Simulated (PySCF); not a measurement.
Mean harmonic wavenumber (cm⁻¹) of eight silicon and germanium compounds: PBE-D3(BJ) beside PBE0-D3(BJ), computed with PySCF for isolated molecules in the bases named; differences from unrounded values. The eight are the first of their class met in an unordered collection, after screening for sound electronic states; none was chosen by its value. Each level has its own optimised geometry.

```
molecule                                              basis  PBE0-D3(BJ)
-------------------------------------------------  --------  -----------
Si(H)(Me)3 (C3H10Si), SMILES C[SiH](C)C            def2-SVP         1448
CH7NOSi, SMILES C[SiH](N)O                         def2-SVP         1396
C3H10OSi2, SMILES C[C@@H]1O[C@H]([SiH3])[SiH2]1    def2-SVP         1235
C₂H₃ClF₂Si, SMILES F/C=C\[Si@H](F)Cl               def2-SVP         1034
Si(Cl)3(OMe) (CH3Cl3OSi), SMILES CO[Si](Cl)(Cl)Cl  def2-SVP         1017
C₄H₁₂Si₂, SMILES [SiH2]([SiH2]C)C(=C)C             def2-SVP         1292
C2H4ClNOSi, SMILES C[Si@@H](Cl)OC#N                def2-SVP         1117
C₂H₆GeN₂, SMILES [NH2][Ge@H]1[CH]=N[CH2]1          def2-SVP         1319
```

**Question.** Estimate the PBE-D3(BJ) values and say how PBE-D3(BJ) differs from PBE0-D3(BJ) over the set. (An estimate is asked for; the answer gives what the named calculation found.)

**Answer.** 
| molecule | PBE-D3(BJ) | difference |
|---|---|---|
| Si(H)(Me)3 (C3H10Si), SMILES C[SiH](C)C | 1405 | -43 |
| CH7NOSi, SMILES C[SiH](N)O | 1352 | -44 |
| C3H10OSi2, SMILES C[C@@H]1O[C@H]([SiH3])[SiH2]1 | 1191 | -44 |
| C₂H₃ClF₂Si, SMILES F/C=C\[Si@H](F)Cl | 995 | -39 |
| Si(Cl)3(OMe) (CH3Cl3OSi), SMILES CO[Si](Cl)(Cl)Cl | 981 | -36 |
| C₄H₁₂Si₂, SMILES [SiH2]([SiH2]C)C(=C)C | 1251 | -41 |
| C2H4ClNOSi, SMILES C[Si@@H](Cl)OC#N | 1077 | -39 |
| C₂H₆GeN₂, SMILES [NH2][Ge@H]1[CH]=N[CH2]1 | 1268 | -51 |
PBE-D3(BJ) lies below PBE0-D3(BJ) in 8 and above it in 0 of the eight; the mean signed difference is -42 and the largest -51 cm⁻¹.
